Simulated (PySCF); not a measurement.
Isomers of C8H13N, mass 123.105 u with the commonest isotopes. Level of theory: PBE0/pcSseg-1 in PySCF (dipole) on a GFN2-xTB geometry, gas phase. One conformer each, none proved a minimum here; rigid rotors.

Task: Order these by rotational constant C, smallest first.
A. `[H]/[N:9]=[C:8]1\[C@@H:4]([CH2:3][CH2:2][CH3:1])[CH2:5][CH:6]=[CH:7]1` with C1–C2–C3–C4 179°, C2–C3–C4–C5 72°
B. `[CH2:1]=[N:2][C@@H:3]1[CH2:4][CH2:5][C@@H:6]2[CH2:7][C@@H:8]2[CH2:9]1` with C1–N2–C3–C4 -120°, N2–C3–C4–C5 174°, C3–C4–C5–C6 51°, C4–C5–C6–C7 53°, C5–C6–C7–C8 -109°
C. `[CH2:1]=[C:2]([CH3:3])[C@H:4]1[CH:5]=[N:6][CH2:7][CH2:8][CH2:9]1` with C1–C2–C4–C5 118°, C2–C4–C5–N6 143°, C5–N6–C7–C8 14°, N6–C7–C8–C9 -45°, C7–C8–C9–C4 61°

Result: A (795.8 MHz), B (969.4 MHz), C (1021 MHz).

Task: Order these by rotational constant B, largest first.
A. `[H]/[N:9]=[C:8]1\[C@@H:4]([CH2:3][CH2:2][CH3:1])[CH2:5][CH:6]=[CH:7]1` with C1–C2–C3–C4 179°, C2–C3–C4–C5 72°
B. `[CH2:1]=[N:2][C@@H:3]1[CH2:4][CH2:5][C@@H:6]2[CH2:7][C@@H:8]2[CH2:9]1` with C1–N2–C3–C4 -120°, N2–C3–C4–C5 174°, C3–C4–C5–C6 51°, C4–C5–C6–C7 53°, C5–C6–C7–C8 -109°
C. `[CH2:1]=[C:2]([CH3:3])[C@H:4]1[CH:5]=[N:6][CH2:7][CH2:8][CH2:9]1` with C1–C2–C4–C5 118°, C2–C4–C5–N6 143°, C5–N6–C7–C8 14°, N6–C7–C8–C9 -45°, C7–C8–C9–C4 61°

Result: B (1138 MHz), C (1105 MHz), A (983.8 MHz).

Task: Order these by dipole moment, largest first.
A. `[CH2:1]=[N:2][C@@H:3]1[CH2:4][CH2:5][C@@H:6]2[CH2:7][C@@H:8]2[CH2:9]1` with C1–N2–C3–C4 -120°, N2–C3–C4–C5 174°, C3–C4–C5–C6 51°, C4–C5–C6–C7 53°, C5–C6–C7–C8 -109°
B. `[H]/[N:9]=[C:8]1\[C@@H:4]([CH2:3][CH2:2][CH3:1])[CH2:5][CH:6]=[CH:7]1` with C1–C2–C3–C4 179°, C2–C3–C4–C5 72°
C. `[CH2:1]=[C:2]([CH3:3])[C@H:4]1[CH:5]=[N:6][CH2:7][CH2:8][CH2:9]1` with C1–C2–C4–C5 118°, C2–C4–C5–N6 143°, C5–N6–C7–C8 14°, N6–C7–C8–C9 -45°, C7–C8–C9–C4 61°

Result: B (2.91 D), C (1.91 D), A (1.44 D).

```tsv
SMILES	point group	Ia (u·Å²)	Ib (u·Å²)	Ic (u·Å²)	κ	μa (D)	μb (D)	μc (D)
[H]/N=C1/C=CC[C@@H]1CCC	C1	168.28	513.73	635.08	-0.83	1.81	2.21	0.56
C=N[C@@H]1CC[C@@H]2C[C@@H]2C1	C1	141.29	443.94	521.34	-0.87	0.00	0.35	1.40
C=C(C)[C@H]1C=NCCC1	C1	157.64	457.41	495.06	-0.92	0.59	1.75	0.47
```

Run times: 3 timed runs behind this (PBE0/pcSseg-1 NMR shielding; inputs of 22 atoms) needed 43 s to 3.1 min of wall time each, on one thread of Intel Xeon at 2.5 GHz (where recorded). Some hosts were shared, so the times are rough.
